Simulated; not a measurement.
Isolated molecules relaxed with PBE0-D4/def2-TZVP; ΔE leaves out vibrations. CBS: MP2 limit from def2 TZ/QZ plus the TZ coupled-cluster correction, frozen cores. This one scheme is used for every species. DFT in def2-TZVPP. For Ge outer-core shells are correlated without core-valence functions, which leaves a few kJ/mol of doubt a bond. Scalar relativity is left out up to krypton. Each species was taken in one conformer, which may not be the lowest.

`[CH3][GeH2][C]#CF` + H₂S → `FC#CS` + `[CH3][GeH3]`  (substitution at a C–Ge bond)

| level | ΔE (kcal/mol) |
| --- | --- |
| PBE-D4 | 14.2 |
| BLYP-D4 | 14.9 |
| PBE0-D4 | 15.7 |
| PBE | 14.0 |
| revPBE | 14.3 |
| BLYP | 14.7 |
| CCSD/def2-SVP | 17.6 |
| CCSD(T)/def2-TZVPP | 19.9 |

**Question.** What does CCSD(T)/CBS give? (Best estimate.)

**Answer.** The program gave: +19.0 kcal/mol. The listed levels differ from it by -4.8, -4.1, -3.3, -5.0, -4.7, -4.3, -1.4, 0.9 kcal/mol.

Largest T1 diagnostic among the species: 0.013.

Leaving LDA and LC-ωPBE aside and taking each functional with its dispersion term where it has one, the values, not all of them listed here, spread over 3.7 kcal/mol, from revPBE-D4 to PBE-QIDH. LDA lies −1.3 kcal/mol from PBE without D4. From BLYP to BHLYP (50 % exact exchange), in def2-TZVPP and without D4, ΔE moves by +2.5 kcal/mol. At CCSD(T), def2-SVP lies −1.6 kcal/mol from the extrapolated value and def2-TZVPP +1.0 kcal/mol.

CCSD(T)/CBS has its own doubt, a few kJ/mol and more with outer-core shells, so smaller differences from it don't rank the levels.

Wall times of runs on species here (3 to 10 atoms): BLYP-D4/def2-TZVPP single point (4 runs), 0.2 to 2.4 s each; LC-wPBE/def2-TZVPP single point (2 runs), 1.1 to 1.4 s each; CCSD(T)/def2-SVP single point (4 runs), 0.15 to 4 s each; PBE0-D4/def2-TZVP vibrational analysis (4 runs), 2.9 to 84 s each. They ran on 2 to 4 threads of Arm Neoverse V2 or Intel Xeon 6975P-C (where recorded). Some hosts were shared, and the program was a development build.
